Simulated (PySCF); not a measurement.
Ga(H)2(F)(MeCN) (C2H5FGaN), SMILES N#CC.[F][GaH2] (of its parts, which are bonded in the computed structure), neutral, multiplicity 1. Atoms are numbered in the order given.

```xyz
10

Ga    -0.8824     0.0317    -0.8742
H     -0.8540    -1.3911    -1.5326
H     -2.1117     0.7284    -0.1944
F      0.2813     1.1747    -1.5909
C      2.0206    -0.6172     2.8556
C      1.0804    -0.4677     1.7490
N      0.3441    -0.3459     0.8739
H      2.0018     0.2890     3.4775
H      3.0338    -0.7650     2.4557
H      1.7372    -1.4865     3.4658
```
Charge 0, spin multiplicity 1.

Geometry: ωB97X-D3(BJ)/def2-SVP. The structure was generated by enumeration; whether it is a known compound was not checked.

Two levels are set side by side: PBE/pcSseg-1 (PySCF) and PBE0/pcSseg-1 (PySCF). GIAO shifts against CFCl3 (¹⁹F), NH3 (¹⁵N), TMS (¹H), TMS (¹³C) at the same level; non-relativistic, no solvent, atoms listed together averaged. Differences are taken from unrounded values.

```tsv
quantity	PBE0
δ(¹H) of H2, H3 (ppm)	4.77
δ(¹⁹F) of F4 (ppm)	-215.8
δ(¹³C) of C5 (ppm)	4.4
δ(¹³C) of C6 (ppm)	125.0
δ(¹⁵N) of N7 (ppm)	254.5
```

Question: What does PBE give, and how far is it from PBE0? (An estimate is asked for; the answer gives what the named calculation found.)

Answer: 
```tsv
quantity	PBE	PBE minus PBE0
δ(¹H) of H2, H3 (ppm)	5.07	0.30
δ(¹⁹F) of F4 (ppm)	-220.6	-4.7
δ(¹³C) of C5 (ppm)	4.0	-0.4
δ(¹³C) of C6 (ppm)	121.1	-3.9
δ(¹⁵N) of N7 (ppm)	254.4	-0.1
```

Rough cost on one machine, each run with all the roots and properties that it gave: PBE0 against PBE within a factor of 2.
